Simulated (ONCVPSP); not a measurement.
**cerium: ONCV pseudisation with PBE, scalar-relativistic reference atom.**

cerium (Ce), optimised norm-conserving Vanderbilt (ONCV), made with ONCVPSP 4.0.1 (PBE, scalar-relativistic). Core [Kr] 4d10 5s2, reference 4f1 5p6 5d1 6s1 (charge +1). Waves: 6s: rc 2.90 bohr, ncon 4, nbas 7, qcut 2.4 1/bohr, 3 projectors, debl 1.4 Ha; 5p: rc 2.20 bohr, ncon 4, nbas 9, qcut 7 1/bohr, 2 projectors, debl 1.3 Ha; 5d: rc 2.90 bohr, ncon 3, nbas 8, qcut 5.1 1/bohr, 1 projector; 4f: rc 1.35 bohr, ncon 3, nbas 8, qcut 11.9 1/bohr, 2 projectors, debl 1 Ha. Local part: polynomial inside 1.05 bohr (lpopt 5, dvloc0 6 Ha). Core correction: polynomial model core, fcfact 0.55.

**Question.** Does the generator finish with these settings?

**Answer.** No. ONCVPSP 4.0.1 stopped with "optimize: ERROR ps0norm > uunorm, code will stop": the continuity conditions at rc already need more norm inside rc than the all-electron wave has, so norm conservation cannot be met. It happened in the s channel.

Cost: the ONCVPSP run behind this lasted 0.71 s of wall time on one thread (processor not recorded).
